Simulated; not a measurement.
Question: The mean radii <r> (bohr) of the occupied orbitals of an atom or ion are listed with their occupations. Method: scalar-relativistic Kohn-Sham, PBE, spin-unpolarised, spherical densities, point nucleus; computed with a radial shooting solver on a logarithmic mesh with Libxc functionals.

| orbital | occ. | <r> |
|---|---|---|
| 1s | 2 | 0.008819 |
| 2s | 2 | 0.03726 |
| 2p | 6 | 0.03922 |
| 3s | 2 | 0.09828 |
| 3p | 6 | 0.1105 |
| 3d | 10 | 0.1026 |
| 4s | 2 | 0.2098 |
| 4p | 6 | 0.2416 |
| 4d | 10 | 0.2499 |
| 4f | 14 | 0.2361 |
| 5s | 2 | 0.4108 |
| 5p | 6 | 0.4846 |
| 5d | 10 | 0.5422 |
| 6s | 2 | 0.8088 |
| 5f | 13 | 0.6194 |
| 6p | 6 | 1.011 |
| 6d | 10 | 1.310 |
| 7s | 2 | 1.798 |
| 7p | 6 | 2.717 |

Name the element and its charge.

Answer: Z = 117, tennessine, charge 0: Ts in [Rn] 5f13 6d10 7s2 7p6. The 1s radius gives Z: for a bare nucleus <r> = (2 gamma + 1)/(2Z) with gamma = sqrt(1 - (Z/c)^2), 0.008723 bohr for Z = 117, and screening makes it slightly larger (0.008819 here). The occupations add up to 117, and the charge is Z minus that.

Time and hardware: the run behind this took 0.27 s (wall time) on one thread (processor not recorded).
